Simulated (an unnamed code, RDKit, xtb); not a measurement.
System: sum formula SiH$_{2}$Br$_{2}$, charge 0, multiplicity 1. SMILES: Br[SiH2]Br

Atoms: Si1, Br2, Br3, H4, H5. Bonds: Si1-Br2, Si1-Br3, Si1-H4, Si1-H5.

Optimised bond lengths (Å) and angles (degrees) at several levels: GFN-FF with xtb; UFF with RDKit; GFN2-xTB with xtb; HF/def2-TZVP with the unnamed code; wB97X-V/def2-TZVP with the unnamed code.

| coordinate | GFN-FF | UFF | GFN2-xTB | HF/def2-TZVP | wB97X-V/def2-TZVP |
|---|---|---|---|---|---|
| Si1-Br2 | 2.227 | 2.255 | 2.208 | 2.216 | ___ |
| Si1-H4 | 1.452 | 1.471 | 1.446 | 1.461 | ___ |
| Br2-Si1-Br3 | 130.2 | 109.5 | 107.9 | 110.8 | ___ |
| Br2-Si1-H4 | 106.5 | 109.5 | 108.0 | 108.4 | ___ |

Task: Complete the blanks.

Result: 
- Si1-Br2, wB97X-V/def2-TZVP: 2.205
- Si1-H4, wB97X-V/def2-TZVP: 1.473
- Br2-Si1-Br3, wB97X-V/def2-TZVP: 110.4
- Br2-Si1-H4, wB97X-V/def2-TZVP: 108.5
